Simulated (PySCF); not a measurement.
Pauling's electronegativity from computed bond energies: partners of F

CCSD(T) in PySCF with def2-SVP on every atom (core potentials on Rb, Cs, At), for the lowest determinant that a PBE0 search found; no spin–orbit coupling. De of F2 is 1.27 eV.

```json
{"B": "At", "De(B₂) (eV)": "1.36", "De(FB) (eV)": "2.18"}
{"B": "Rb", "De(B₂) (eV)": "0.35", "De(FB) (eV)": "3.95"}
{"B": "Cs", "De(B₂) (eV)": "0.35", "De(FB) (eV)": "4.18"}
```

Question: With Δ = De(FB) − [De(F₂) + De(B₂)]/2, give Δ and the electronegativity difference √(Δ/eV).

Answer: 

```csv
B,Δ (eV),√Δ
At,0.86,0.93
Rb,3.14,1.77
Cs,3.37,1.84
```

The rule was made for single bonds and measured bond energies; here it is fed with computed well depths. With the arithmetic mean Δ turns negative when the two homonuclear bonds differ much, as for alkali hydrides.

Correlated steps freeze the inner cores (0 to 8 orbitals); shallow outer-core shells are correlated. Weak bonds: Cs2, Rb2. Basis-set superposition, not corrected here, can be much of De in a small basis, most of all at correlated wavefunction levels. These are scalar-relativistic numbers at best; spin–orbit coupling would shift them, the dissociation energy most. Where the molecule has an RHF reference, its open-shell atoms are computed with UHF.
